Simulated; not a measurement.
Born–Oppenheimer molecular dynamics of C₂H₈MgO (12 atoms, charge 0, multiplicity 1). It starts from a rough guess of a transition structure, not a stationary point.

Computed with UKS PBE-D4/6-31G.

```yaml
ensemble: NVE (velocity Verlet)
time_step: 0.5 fs
steps_asked: 150
starting_velocities_drawn_for: 100 K
seed: 16670
```

First frame:

```xyz
12
Properties=species:S:1:pos:R:3
Mg -0.802 -0.729 0.325
O 0.663 0.858 -0.759
C 1.659 1.698 -1.223
C -1.240 -2.180 1.779
H -0.562 1.026 -1.092
H -1.532 0.859 -1.122
H 1.506 2.730 -0.871
H 2.636 1.355 -0.860
H 1.688 1.706 -2.324
H -2.014 -1.786 2.435
H -0.381 -2.446 2.392
H -1.622 -3.089 1.321
```

(1) What does the run give?

(2) What happens to the structure?

(3) How do temperature and energy run in time?

Results:

(1) All steps were run.

| Property | Result |
| --- | --- |
| steps done | 150 |
| time covered | 75 fs |
| mean temperature over the second half | 529 K |
| spread of the potential energy over the second half | 10.4 meV per atom |
| mean potential energy of the second half above the start | -46.2 meV per atom |

The conserved energy stayed within 0.2 meV per atom of its start (net change -0.074 meV per atom), so the integration is sound. The kinetic energy rose, since the run started high on the potential surface and went downhill. It ends in pieces (C2H6MgO + H2), so much of that is their flight and rotation, not heat. A run of 0.075 ps of so small a system gives no equilibrium averages. The orbitals were unrestricted but ended closed-shell. Limits of this set-up: no polarisation functions.

(2) The planned step would form Mg1–H6, O2–H5 and break Mg1–O2, H5–H6. These pairs go: Mg1–H6 2.27 → 2.41 Å, O2–H5 1.28 → 2.04 Å, Mg1–O2 2.42 → 1.79 Å, H5–H6 0.98 → 0.72 Å. In the last frame they stand as before the step (other bonds may differ from the relaxed reactants and products). These pairs come and go: their bonding changes 6 times, last at 68 of 75 fs, so the outcome isn't settled. It ends as C2H6MgO + H2. Pairs count as bonded within 1.25 times the sum of covalent radii (0.12 Å more for H–H). The details hang on the random start.

(3) 
| time (fs) | T (K) | potential energy less start (eV) | conserved less start (meV/atom) |
| --- | --- | --- | --- |
| 0 | 100 | 0.000 | 0.00 |
| 3.5 | 160 | -0.078 | 0.01 |
| 7 | 313 | -0.276 | -0.02 |
| 10.5 | 423 | -0.418 | -0.01 |
| 14 | 453 | -0.457 | -0.06 |
| 17.5 | 336 | -0.304 | 0.01 |
| 21 | 339 | -0.309 | 0.00 |
| 24.5 | 324 | -0.289 | -0.02 |
| 28 | 266 | -0.215 | 0.00 |
| 31.5 | 288 | -0.242 | 0.02 |
| 35 | 398 | -0.386 | -0.03 |
| 38.5 | 439 | -0.439 | -0.05 |
| 42 | 434 | -0.431 | 0.03 |
| 45.5 | 502 | -0.520 | -0.02 |
| 49 | 466 | -0.474 | -0.05 |
| 52.5 | 386 | -0.370 | 0.02 |
| 56 | 453 | -0.457 | 0.00 |
| 59.5 | 587 | -0.630 | -0.03 |
| 63 | 603 | -0.652 | -0.09 |
| 66.5 | 623 | -0.678 | -0.14 |
| 70 | 613 | -0.663 | 0.02 |
| 73.5 | 688 | -0.760 | 0.00 |

The run took 9.5 min on 1 thread of Arm Neoverse V1, with other jobs on the host, peak memory 0.14 GiB.
